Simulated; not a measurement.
Reaction: HBN (SMILES B=[N], doublet) → BNH (SMILES [B]=N, doublet)
Each species at its own B3LYP-D3(BJ)/def2-TZVP minimum.

Total energies in hartree. Radicals and triplets start from unrestricted determinants; spin-orbit coupling is neglected. Correlated methods leave the cores frozen. No relativity. The UHF reference of HBN (B=[N], doublet) is spin-contaminated (<S^2> up to 0.03 over the pure value in the sets run). The UHF reference of BNH ([B]=N, doublet) is spin-contaminated (<S^2> up to 0.10 over the pure value in the sets run).

| species | HF/cc-pVTZ | CCSD(T)/cc-pVTZ | HF/cc-pVQZ | CCSD(T)/cc-pVQZ | CCSDT(Q)/cc-pVQZ |
|---|---|---|---|---|---|
| 1: HBN (SMILES B=[N], doublet) | -79.66037 | -79.94146 | -79.66593 | -79.96304 | -79.96470 |
| 2: BNH (SMILES [B]=N, doublet) | -79.67945 | -79.97170 | -79.68557 | -79.99468 | -79.99623 |

Question: Work out the isomerisation energy (enthalpy at 298 K, B3LYP-D3(BJ) rigid-rotor harmonic-oscillator terms) in kcal/mol: take Hartree-Fock from cc-pVQZ, extrapolate the CCSD(T) correlation energy as X^-3 (X = 3, 4), and add CCSDT(Q) - CCSD(T) in cc-pVQZ. The further terms named in the bracket sum to +0.00214 hartree. 1 hartree = 627.51 kcal/mol.

Answer: 
Species 1: correlation (64·(-0.29711) - 27·(-0.28109))/37 = -0.30880; step -0.00166; E1 = -79.66593 + (-0.30880) + (-0.00166) = -79.97639
Species 2: correlation (64·(-0.30911) - 27·(-0.29225))/37 = -0.32141; step -0.00155; E2 = -79.68557 + (-0.32141) + (-0.00155) = -80.00853
-1·E1 +1·E2 +0.00214 = -0.03000 hartree = -18.8 kcal/mol.
